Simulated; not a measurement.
Task: Coherent X-ray form factor from a spherical all-electron density. Method: Dirac Kohn-Sham, PBE, spin-unpolarised, spherical densities, point nucleus; computed with a radial shooting solver on a logarithmic mesh with Libxc functionals.

sin(theta)/lambda (1/angstrom),f0 (electrons)
0.05,81.084
0.1,78.574
0.15,75.032
0.2,71.044
0.25,67.020
0.3,63.168
0.4,56.234
0.5,50.326
0.6,45.326
0.8,37.424
1,31.329
1.25,25.318
1.5,20.858
2,15.730

The species is in the configuration that NIST lists as its ground one. Which atom or ion scatters so?

Result: The polonium ion Po2+, [Hg] 6p2. Extrapolating in s^2 from the first two rows gives f0(0) = 81.9, near the electron count 82; among species with that count, the fall with angle is slower the higher Z, and the table is that of Z = 84; from so few rows the species is fixed only to a neighbour or two.

Run time: the run behind this needed 0.16 s (wall time) on one thread (processor not recorded).
